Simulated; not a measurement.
The nobelium ion No94+, 8 electrons, occupied as [He] 2s2 2p4.

Calculated with a radial shooting solver on a logarithmic mesh with Libxc functionals: non-relativistic Kohn-Sham, PBE, spin-polarised, spherical densities, point nucleus; open shells are filled with parallel spins first (spin-orbit coupling, left out, can overturn this in heavy ions); relativity is left out, which matters for an element this heavy.

Energy parts (hartree):
total: -17635.8850
kinetic: 17635.5774
electron-nucleus: -35834.8008
Hartree: 703.8767
exchange-correlation: -140.5383

Orbitals (lengths in bohr, moments of r in powers of bohr; r(max) is where P^2 peaks):
orbital,occ.,eigenvalue (hartree),<1/r>,<r>,r(max)
1s up,1,-4980.572,101.5,0.01480,0.009836
1s down,1,-4978.985,101.5,0.01479,0.009835
2s up,1,-1179.620,24.75,0.06042,0.05241
2s down,1,-1177.163,24.71,0.06048,0.05245
2p up,3,-1164.876,24.71,0.05075,0.04040
2p down,1,-1161.776,24.68,0.05081,0.04044

The highest occupied level is 2p down at -31614 eV. Summed over all electrons, <r^2> = 0.02152 bohr^2, which gives a Langevin (diamagnetic) susceptibility term of -0.017 x 10^-6 cm^3/mol. Spin moment in Bohr magnetons: 2. The electron density at the nucleus is 7.489e+05 e/bohr^3. For comparison, the ionisation energy in NIST's Atomic Spectra Database is 32700 eV (theoretical). In exact Kohn-Sham theory the highest level is minus the ionisation energy, but local and semilocal functionals leave it too shallow, through self-interaction and a potential that decays too fast; potentials with the right tail come closer. The spin density at the nucleus is -42.7 e/bohr^3 (1s -164.8, 2s 122.0).

Timing: the calculation behind this took 0.05 s on one thread (processor not recorded).
